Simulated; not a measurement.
Ds, configuration [Rn] 5f14 6d9 7s1 (a chosen configuration; the ground configuration is not known).

Calculated with a radial shooting solver on a logarithmic mesh with Libxc functionals: scalar-relativistic Kohn-Sham, LDA (Slater exchange, Perdew-Wang correlation), spin-polarised, spherical densities, finite nucleus; open shells are filled with parallel spins first (spin-orbit coupling, left out, can overturn this in heavy ions); Fermi nuclear charge, rms radius 6.05 fm (estimated from 0.836 A^(1/3) + 0.57 fm); hard spherical wall at 12 bohr.

Energy parts (eV):
total: -1215076.88
kinetic: 1582353.65
electron-nucleus: -3216053.07
Hartree: 435997.19
exchange-correlation: -17374.66

Orbitals (lengths in bohr, moments of r in powers of bohr; r(max) is where P^2 peaks; r(90%) holds 90 % of the orbital's charge):
orbital	occ.	eigenvalue (eV)	<r^2>	r(max)	r(90%)	<1/r>
1s up	1	-182787.0	0.0001502	0.005542	0.0193	178.3
1s down	1	-182787.0	0.0001502	0.005542	0.0193	178.3
2s up	1	-36871.85	0.002188	0.03558	0.0674	42.13
2s down	1	-36871.82	0.002188	0.03558	0.0674	42.13
2p up	3	-28082.83	0.002233	0.03265	0.0700	30.60
2p down	3	-28082.80	0.002233	0.03265	0.0700	30.60
3s up	1	-9824.979	0.01420	0.1027	0.164	15.09
3s down	1	-9824.957	0.01420	0.1027	0.164	15.09
3p up	3	-7473.618	0.01681	0.1106	0.180	11.96
3p down	3	-7473.596	0.01681	0.1106	0.180	11.96
3d up	5	-5986.042	0.01432	0.09151	0.171	10.80
3d down	5	-5986.014	0.01432	0.09151	0.171	10.80
4s up	1	-2769.466	0.06354	0.2275	0.339	6.605
4s down	1	-2769.431	0.06354	0.2275	0.339	6.605
4p up	3	-2007.879	0.07964	0.2533	0.381	5.421
4p down	3	-2007.843	0.07964	0.2533	0.381	5.421
4d up	5	-1441.932	0.08588	0.2559	0.402	4.856
4d down	5	-1441.893	0.08588	0.2559	0.402	4.856
4f up	7	-907.9184	0.07807	0.2158	0.396	4.502
4f down	7	-907.8813	0.07806	0.2158	0.396	4.502
5s up	1	-699.7638	0.2466	0.4543	0.660	3.125
5s down	1	-699.6947	0.2466	0.4543	0.660	3.125
5p up	3	-446.9614	0.3294	0.5185	0.767	2.570
5p down	3	-446.8909	0.3293	0.5185	0.767	2.570
5d up	5	-242.7954	0.4268	0.5715	0.885	2.188
5d down	5	-242.7130	0.4267	0.5715	0.885	2.188
6s up	1	-118.6162	1.059	0.9106	1.37	1.397
6s down	1	-118.3483	1.057	0.9102	1.37	1.398
5f up	7	-55.8924	0.6623	0.6400	1.14	1.729
5f down	7	-55.7475	0.6604	0.6399	1.14	1.731
6p up	3	-53.2144	1.698	1.109	1.76	1.067
6p down	3	-52.7313	1.689	1.107	1.76	1.070
7s up	1	-8.6139	7.862	2.220	3.88	0.4813
7s down	0	-7.7733	8.107	2.224	3.95	0.4761
6d up	5	-6.2969	4.469	1.497	3.02	0.6733
6d down	4	-5.5070	4.513	1.490	3.04	0.6746
7p up	0	-1.1104	22.55	3.536	6.78	0.2794
7p down	0	-0.7087	25.11	3.723	7.18	0.2637
7d up	0	2.1910	54.36	7.248	9.53	0.1636
7d down	0	2.2575	55.40	7.351	9.58	0.1614
6f up	0	3.8094	62.44	8.052	9.90	0.1381
6f down	0	3.8492	63.21	8.095	9.92	0.1366

The highest occupied level is 6d down at -5.507 eV. The configuration is held as typed, so some empty levels lie below it. The electron density at the nucleus is 3.346e+07 e/bohr^3 (large components only). Spin moment in Bohr magnetons: 2. The density falls to 0.001 e/bohr^3 at r = 4.43 bohr.

Timing: the run behind this took 0.28 s of wall time on one thread (processor not recorded).
